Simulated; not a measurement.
RuCp(C5H4SiH3) (C10H12RuSi) was relaxed with r2SCAN-D4 (def2-SVP) in these states: charge +1 doublet, charge -1 doublet, neutral singlet, neutral triplet. The geometries follow in no particular order.

In the def2 sets Ru takes a core potential; there is no spin–orbit coupling.

A:

```xyz
24

Ru   -0.177    0.150   -0.657
C     0.924    1.449   -2.101
C     1.858    0.788   -1.236
C     1.570    1.215    0.100
C     0.447    2.116    0.052
C     0.043    2.258   -1.317
H     0.849    1.301   -3.181
H     2.664    0.119   -1.541
H     2.116    0.918    0.996
H    -0.011    2.615    0.906
H    -0.765    2.887   -1.690
C    -0.493   -1.230    1.002
Si    0.676   -1.451    2.476
C    -1.616   -0.317    0.902
C    -2.275   -0.513   -0.356
C    -1.574   -1.557   -1.035
C    -0.472   -1.988   -0.227
H     2.002   -1.863    1.939
H     0.106   -2.491    3.374
H     0.764   -0.136    3.171
H    -1.918    0.405    1.663
H    -3.159    0.016   -0.713
H    -1.797   -1.913   -2.045
H     0.237   -2.777   -0.481
```

B:

```csv
atom,x (Å),y (Å),z (Å)
Ru1,-0.317,-0.562,-0.061
C2,-1.172,-2.261,1.176
C3,-0.650,-1.211,2.013
C4,0.772,-1.127,1.811
C5,1.095,-2.043,0.750
C6,-0.096,-2.775,0.396
H7,-2.211,-2.594,1.137
H8,-1.223,-0.643,2.750
H9,1.465,-0.468,2.334
H10,2.093,-2.224,0.347
H11,-0.162,-3.570,-0.348
C12,0.257,1.731,-0.793
Si13,1.368,3.008,-0.124
C14,0.581,0.620,-1.682
C15,-0.625,-0.042,-2.127
C16,-1.704,0.481,-1.333
C17,-1.127,1.448,-0.427
H18,0.946,3.430,1.263
H19,1.519,4.353,-0.839
H20,2.796,2.521,-0.062
H21,1.569,0.442,-2.116
H22,-0.705,-0.771,-2.936
H23,-2.762,0.226,-1.424
H24,-1.708,2.031,0.294
```

C:

```xyz
24

Ru   -0.013    0.171    0.871
C    -0.351    2.310    1.465
C    -0.758    2.195    0.095
C     0.399    1.952   -0.707
C     1.494    1.751    0.187
C     1.055    2.032    1.523
H    -0.997    2.576    2.301
H    -1.771    2.351   -0.276
H     0.412    1.792   -1.786
H     2.517    1.505   -0.101
H     1.687    2.051    2.411
C    -0.264   -1.591   -0.810
Si   -0.123   -1.362   -2.646
C     0.809   -1.813    0.128
C     0.280   -1.951    1.452
C    -1.129   -1.683    1.376
C    -1.432   -1.386    0.009
H    -1.166   -0.399   -3.123
H    -0.314   -2.639   -3.409
H     1.234   -0.834   -2.995
H     1.859   -1.953   -0.136
H     0.848   -2.228    2.340
H    -1.847   -1.713    2.197
H    -2.428   -1.134   -0.363
```

D:

| atom | x (Å) | y (Å) | z (Å) |
| --- | --- | --- | --- |
| Ru1 | 0.403 | -0.306 | 0.101 |
| C2 | 1.599 | -0.854 | 1.835 |
| C3 | 0.474 | -0.070 | 2.265 |
| C4 | 0.572 | 1.221 | 1.643 |
| C5 | 1.755 | 1.236 | 0.829 |
| C6 | 2.390 | -0.047 | 0.948 |
| H7 | 1.819 | -1.878 | 2.138 |
| H8 | -0.310 | -0.393 | 2.951 |
| H9 | -0.126 | 2.050 | 1.774 |
| H10 | 2.114 | 2.078 | 0.235 |
| H11 | 3.317 | -0.351 | 0.459 |
| C12 | -1.321 | 0.043 | -1.175 |
| Si13 | -2.414 | 1.523 | -0.879 |
| C14 | -0.119 | 0.003 | -1.979 |
| C15 | 0.485 | -1.290 | -1.842 |
| C16 | -0.330 | -2.067 | -0.954 |
| C17 | -1.437 | -1.253 | -0.542 |
| H18 | -3.003 | 1.440 | 0.492 |
| H19 | -3.544 | 1.604 | -1.859 |
| H20 | -1.608 | 2.775 | -1.002 |
| H21 | 0.265 | 0.821 | -2.591 |
| H22 | 1.400 | -1.626 | -2.332 |
| H23 | -0.145 | -3.098 | -0.648 |
| H24 | -2.236 | -1.561 | 0.134 |

Q: Judge from the bond lengths which geometry belongs to which state (an estimate).

A: A is the charge +1 doublet (Ru1–C12 2.181 Å, Ru1–C4 2.182 Å, Ru1–C3 2.211 Å); B is the charge -1 doublet (Ru1–C12 2.475 Å, Ru1–C4 2.239 Å, Ru1–C3 2.199 Å); C is the neutral triplet (Ru1–C12 2.447 Å, Ru1–C4 2.415 Å, Ru1–C3 2.292 Å); D is the neutral singlet (Ru1–C12 2.173 Å, Ru1–C4 2.177 Å, Ru1–C3 2.178 Å).

At r2SCAN-D4/def2-SVP the highest occupied level of the relaxed charge -1 doublet lies above zero (up to 2.22 eV). By energy differences it is unbound by 0.88 eV (each at its own geometry, against the charge 0 singlet, at PBE0-D4/def2-TZVP) and held by the finite basis.

Timing: 4 timed runs behind this (r2SCAN-D4/def2-SVP relaxation; inputs of 24 atoms) took 51 to 94 s of wall time each, on one NVIDIA H100 GPU, with 2 threads of AMD EPYC 7R13. Launch command: `dft run in.yaml --threads 2 --pin off --events-out ev --progress --plain --max-ram 32768MiB --backend cuda --devices 0, --max-vram 18GiB`. The hosts and some GPUs were shared, so the times are rough. The program was a development build.
